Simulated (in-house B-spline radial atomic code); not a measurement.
No is squeezed into an impenetrable sphere of radius R (the orbitals vanish at R). Level of theory: Dirac-Kohn-Sham LDA VWN5, spherical fractional occupations, Fermi nucleus of rms radius 5.89892 fm; calculated with a radial B-spline atomic code at the basis-set limit.

Energies in eV above the free atom in [Rn] 5f14 7s2:

```tsv
R (bohr)	highest level (eV)	[Rn] 5f14 7s2	[Rn] 5f14 7s1 7p1	[Xe] 4f14 5d10 5f14 6s2 6p5 7s2 7d1
9.73	-4.26	0.04246	3.884	33.82
5.85	-2.13	2.333	8.527	44.97
4.94	0.479	6.194	14.53	56.18
4.5	2.9	10.26	20.32	66.12
3.39	19.3	44.64	63.52	131.6
3.2	25.5	59.9	81.42	156.8
2.7	54.5	141	172.4	278.3
2.18	129	402.3	451.5	625
1.61	387	1647	1737	2102
1.47	528	2476	2583	3038
```

**Question.** Does [Rn] 5f14 7s1 7p1 fall below [Rn] 5f14 7s2 under compression?

**Answer.** No, it stays above over the whole range.

**Question.** Does [Xe] 4f14 5d10 5f14 6s2 6p5 7s2 7d1 fall below [Rn] 5f14 7s2 under compression?

**Answer.** No, it stays above over the whole range.

The highest level is first positive in the row R = 4.94 bohr, pushed up by confinement above the zero of the free ion's potential. Each configuration is held fixed and needn't be the lowest in the sphere.

Run times: 31 timed runs behind this needed 0.72 to 2 s of wall time each (median 0.87 s), on one thread (processor not recorded).
